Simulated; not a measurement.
Reactions of BFH₄SeSi, SMILES `B[SiH](F)[SeH]`.

Isolated molecules relaxed with PBE0-D4/def2-TZVP; ΔE leaves out vibrations. CCSD(T)/CBS is the MP2 limit (def2-TZVPP, def2-QZVPP) plus CCSD(T) − MP2 in def2-TZVPP, frozen cores. def2 core potentials past Kr. For Ga, Ge, I, Se outer-core shells are correlated without core-valence functions, which leaves a few kJ/mol of doubt a bond. Scalar relativity is left out up to krypton. Each species was taken in one conformer, which may not be the lowest. Close contacts that the SMILES don't draw, and that count in the energies: Se···B 2.25 Å in `B[SiH](F)[SeH]`; I···B 2.62 Å in `B[SiH](F)I`.

Question: Order these by ΔE at CCSD(T)/CBS, lowest first. (Best estimate.)
A. `B[SiH](F)[SeH]` + `[F][Ge]([F])([F])[I]` → `[F][Ge]([F])([F])[SeH]` + `B[SiH](F)I`
B. `B[SiH](F)[SeH]` + `C[SiH](N)S` → `N[SiH](F)[SeH]` + `B[SiH](C)S`
C. `B[SiH](F)[SeH]` + `C=CCN[SiH3]` → `BN([SiH3])CC=C` + `F[SiH2][SeH]`
D. `B[SiH](F)[SeH]` + `C=C(N)O` → `BOC(=C)N` + `F[SiH2][SeH]`
E. `B[SiH](F)[SeH]` + `C[O][GaH][OH]` → `C[O][GaH][SeH]` + `B[SiH](O)F`
F. `B[SiH](F)[SeH]` + `CNCOC` → `CNC[SeH]` + `B[SiH](F)OC`

Answer: C (-37.3 kcal/mol), D (-32.0 kcal/mol), E (-15.6 kcal/mol), F (-6.0 kcal/mol), A (-1.3 kcal/mol), B (+1.2 kcal/mol).

Largest T1 diagnostic: 0.015, for `C[O][GaH][OH]`.

Wall times of runs on species here: PBE0-D4/def2-TZVP vibrational analysis (14 runs), 64 s to 5.8 min each. They ran on 2 to 4 threads of various AMD EPYC and Arm Neoverse processors (where recorded), plus one NVIDIA H100 GPU for one of the runs. Some shared hosts and GPUs; development build.
